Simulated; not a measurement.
All-electron atom: the nitrogen ion N2+ in [He] 2s2 2p0.75 3p0.25 (fractional occupations, a model configuration).

Calculated with a radial shooting solver on a logarithmic mesh with Libxc functionals: non-relativistic Kohn-Sham, r2SCAN, spin-polarised, spherical densities, point nucleus; open shells are filled with parallel spins first; meta-GGA in the generalised Kohn-Sham scheme.

Energy parts (hartree):
total: -52.63379
kinetic: 52.52305
electron-nucleus: -117.23950
Hartree: 17.72059
exchange-correlation: -5.63792

Orbitals (lengths in bohr, moments of r in powers of bohr; r(90%) holds 90 % of the orbital's charge):
orbital  occ.  eigenvalue (hartree)    <r^2>  r(90%)
1s up       1             -15.90618  0.07093   0.410
1s down     1             -15.87450  0.07048   0.409
2s up       1              -1.96511    1.558    1.78
2s down     1              -1.87121    1.613    1.82
2p up    0.75              -1.50240    1.525    1.83
2p down     0              -1.40686    1.588    1.87
3p up    0.25              -0.42975    16.07    5.52

The highest occupied level is 3p up at -11.694 eV. The configuration is held as typed, so some empty levels lie below it. Spin moment in Bohr magnetons: 1. The density falls to 0.001 e/bohr^3 at r = 2.95 bohr. Virial ratio -V/T = 2.00211.

Run time: the calculation behind this took 0.08 s on one thread (processor not recorded).
